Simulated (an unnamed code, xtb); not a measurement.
## Two isomers of CH7B2N+

We compare X, the doublet with the links of `C[B]B[NH3+]`, with Y, the doublet with the links of `B[NH2+]B[CH2]`. Both are isolated ions in the gas phase, relaxed with PBE0-D3(BJ)/def2-SVP; each stands in its lowest conformer found.

Q: Estimate which is lower in electronic energy at CCSD(T)/def2-SVP + ΔMP2/def2-TZVPP, and by roughly how much.

A: The CCSD(T)/def2-SVP + ΔMP2/def2-TZVPP calculation puts structure X lower, by 20.5 kJ/mol.

How the difference moves with the method:

```csv
level,geometry,E(Y) − E(X) (kJ/mol),departure from the last row (kJ/mol),"job, with rough time for the two"
GFN2-xTB,GFN2-xTB,−9.9,−30.4,optimisation
HF/STO-3G,GFN2-xTB,−70.8,−91.3,"single point, 0.38 s"
r2SCAN-D4/def2-SVP,GFN2-xTB,+43.9,+23.4,"single point, 5.5 s"
PBE0-D3(BJ)/def2-SVP,PBE0-D3(BJ)/def2-SVP,+44.5,+24.0,"optimisation, 1.8 min"
HF/def2-SVP,PBE0-D3(BJ)/def2-SVP,−27.1,−47.6,part of the CCSD(T) run
MP2/def2-SVP,PBE0-D3(BJ)/def2-SVP,+18.0,−2.5,part of the CCSD(T) run
CCSD(T)/def2-SVP,PBE0-D3(BJ)/def2-SVP,+15.2,−5.3,single point
CCSD(T)/def2-SVP + ΔMP2/def2-TZVPP,PBE0-D3(BJ)/def2-SVP,+20.5,,"single point, 60 s"
```

As drawn, Y has 1 B–N, 2 B–H in place of 1 B–B, 1 C–H, 1 N–H.

GFN2-xTB, HF/STO-3G, HF/def2-SVP put the two in the other order. The largest departure from CCSD(T)/def2-SVP + ΔMP2/def2-TZVPP is that of HF/STO-3G, 91.3 kJ/mol. The last row adds to CCSD(T) the change of the MP2 difference between the two basis sets, here +5.3 kJ/mol.

With harmonic frequencies from PBE0-D3(BJ)/def2-SVP (ideal gas, rigid rotor, one conformer each, 600 K, 1 atm): on the last row, ΔE + ΔZPE = +11.4 kJ/mol. A mode under 50 cm⁻¹ makes harmonic enthalpies and free energies unreliable, so none is given.

Open shells are spin-unrestricted. The correlated steps freeze 4 core orbitals. Run with the unnamed code, xtb 6.7.1; the last row on 2 threads of Intel(R) Xeon(R) Platinum 8259CL CPU @ 2.50GHz (Skylake/Cascade Lake) on a shared host.

Wall-clock times with 11 atoms in the input: unnamed code (12 runs), 0.18 s to 3.3 min each. They ran on 2 threads of Intel Xeon Platinum 8259CL (Skylake/Cascade Lake). Each time covers all that its run computed. The machines were shared with other jobs. The unnamed code was a development build.
